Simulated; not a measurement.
Input (HSE06/def2-TZVPD):

Input:
```yaml
crystal:
  periodic: [false, false, false]
  atoms:
    - {symbol: S, position_ang: [0.06884914, -0.00016779, 0.00091141]}
    - {symbol: H, position_ang: [-1.27690035, 0.00311193, -0.01690334]}
    - {symbol: H, position_ang: [0.04728824, 1.48098897, 0.01190052]}
    - {symbol: H, position_ang: [0.04036881, -1.48120260, -0.01074014]}
    - {symbol: H, position_ang: [0.02419628, -0.01138032, 1.48155026]}
    - {symbol: H, position_ang: [0.06346077, 0.01116670, -1.48038987]}
basis:
  gaussian:
    orbitals: def2-TZVPD
hamiltonian:
  xc: {name: HSE06}
magnetization: {spin_polarized: true, initial_magnetization: 1}
output: {forces: true}
```

End of the output:

```
integrals: 0.02 GiB planned
570 factors; their error is unknown
integrals: 0.05 GiB planned
112 factors; integrals over basis functions are off by at most 3.4e-6 eV
mean field: 0.29 GiB planned
mean field evaluation 1: about -10906.9649 eV, gradient 6.9e0 eV
mean field evaluation 2: about -10907.1576 eV, gradient 5.8e0 eV
mean field evaluation 4: about -10907.3400 eV, gradient 3.2e-1 eV
mean field evaluation 8: about -10907.3617 eV, gradient 8.1e-2 eV
mean field -10907.36176435 eV, -400.8381515647 hartree, gradient 6.7e-5 eV, S^2 0.755100; 0 other end points of the search recorded, 0 dependent functions left out
the calculation of the forces begins
reference -10907.36181763 eV, -400.8381535226 hartree; 11, 10 occupied and 80, 81 virtual orbitals, 570 factors
Total energy: -10907.36181763 eV, -400.8381535226 hartree
Atom 0 at     0.068849    -0.000168     0.000911 Å, force    -0.036632     0.000089    -0.000485 eV/Å
Atom 1 at    -1.276900     0.003112    -0.016903 Å, force    -0.004432     0.000011    -0.000059 eV/Å
Atom 2 at     0.047288     1.480989     0.011901 Å, force     0.010040    -0.096464    -0.000601 eV/Å
Atom 3 at     0.040369    -1.481203    -0.010740 Å, force     0.010491     0.096414     0.000873 eV/Å
Atom 4 at     0.024196    -0.011380     1.481550 Å, force     0.011544     0.000709    -0.096296 eV/Å
Atom 5 at     0.063461     0.011167    -1.480390 Å, force     0.008988    -0.000759     0.096568 eV/Å
Dipole moment:    -0.131499     0.000320    -0.001741 e Å
```
